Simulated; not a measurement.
Series ZrF3X: binding per atom (eV) at several levels, gas phase, relaxed structures. Core potentials for I, Zr in the def2 sets, no spin–orbit coupling. Binding counts from free atoms in the multiplicity of their measured ground term, without zero-point energy. Names give formal oxidation states. A dash marks a value that wasn't run or was left out as unsound. The structures are stationary points that may keep the symmetry of their start.

```csv
species,state,geometry,PBE0-D4/def2-SVP,PBE0-D4/def2-TZVP,HSE06-D4/def2-TZVP
ZrClF3,singlet,PBE-D4/def2-SVP,5.12,5.01,–
ZrHF3,singlet,PBE0-D4/def2-TZVP,4.72,4.63,4.63
ZrBrF3,singlet,PBE0-D4/def2-SVP,5.00,4.90,4.90
ZrIF3,singlet,PBE0-D4/def2-SVP,4.85,4.76,4.76
Zr(OH)F3 (ZrOF3H),singlet,PBE0-D4/def2-SVP,5.09,5.00,–
Zr(NH2)F3 (ZrNF3H2),singlet,r2SCAN-D4/def2-SVP,4.68,4.60,4.61
ZrMeF3 (CH3F3Zr),singlet,PBE0-D4/def2-SVP,4.64,4.56,4.57
Zr(SMe)F3 (CH3F3SZr),singlet,PBE-D4/def2-SVP,4.54,4.48,4.48
```

Cost: 46 timed runs behind this (inputs of 5 to 9 atoms) took 1 to 59 s of wall time each (median 3.9 s), on 2 to 4 threads of various AMD EPYC, Arm Neoverse and Intel Xeon processors. The hosts were shared, so the times are rough. The program was a development build.
